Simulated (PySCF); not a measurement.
Isomers C$_{8}$H$_{7}$F$_{3}$O:

A. `O[C@@H](c1ccccc1)C(F)(F)F`
B. `C=C1C(C(F)(F)F)=C/C1=C/OC`
C. SMILES C1(CC(F)(F)F)=CC=C(O)C=C1

Spectrum 1. ¹H NMR (400 MHz, computed): δ 7.54 (d, 2H), 6.98 (d, 2H), 4.36 (br s, 1H), 3.19 (m, 2H). ¹³C{¹H} NMR (computed): δ 163.7 (C), 138.2 (CH), 134.9 (C), 126.9 (C), 119.1 (CH), 44.8 (CH2).

Spectrum 2. ¹H NMR (400 MHz, computed): δ 7.95 (d, 2H), 7.75 (m, 2H), 7.75 (m, 1H), 5.16 (m, 1H), 1.98 (br s, 1H). ¹³C{¹H} NMR (computed): δ 139.1 (C), 135.1 (CH), 134.1 (CH), 134.0 (C), 133.7 (CH), 79.0 (CH).

Spectrum 3. ¹H NMR (400 MHz, computed): δ 7.19 (m, 1H), 6.26 (s, 1H), 5.48 (m, 1H), 5.40 (m, 1H), 3.88 (s, 3H). ¹³C{¹H} NMR (computed): δ 151.3 (CH), 148.2 (C), 146.1 (CH), 143.1 (C), 130.0 (C), 124.6 (C), 108.3 (CH2), 61.0 (CH3).

No solvent model, no relativistic terms, rapidly exchanging positions averaged, a single conformation. NMR shieldings at PBE0/pcSseg-1/GIAO; coordinates at the GFN2-xTB level; PySCF 2.14.

Chemical shifts δ = σref − σ; ¹H, ¹³C vs TMS, all at this level. Splittings of carbon signals by F and P are missing where no couplings were computed. Where no couplings were computed, multiplicities follow the n + 1 count of equivalent neighbours, and m marks all less simple cases (inequivalent or close neighbours, rings, F or P nearby). Shifts are as computed. Against solution values, carbons near 30 ppm lie about +3 ppm off and those near 130 ppm about +5 ppm. Of 1211 compounds with measured shifts, 218 miss one by over three times the rms of a fit or turn the order of signals round; such compounds aren't used in these exercises. OH and NH positions are gas-phase values without hydrogen bonding to other molecules.

Question: Match each spectrum to its structure.

Answer: 1–C, 2–A, 3–B.

- Spectrum 1 (C): 6 ¹³C signals; δC 163.7 is an aromatic carbon bearing oxygen; δC 138.2 is an aromatic CH.
- Spectrum 2 (A): 6 ¹³C signals; δC 135.1 is an aromatic CH; δC 134.1 is an aromatic CH.
- Spectrum 3 (B): 8 ¹³C signals; δC 151.3 is an alkene CH; δC 148.2 is a fully substituted alkene carbon.

Run times: 3 timed runs behind this (PBE0/pcSseg-1 NMR shielding; inputs of 19 atoms) took 48 to 55 s of wall time each, on one thread (processor not recorded).
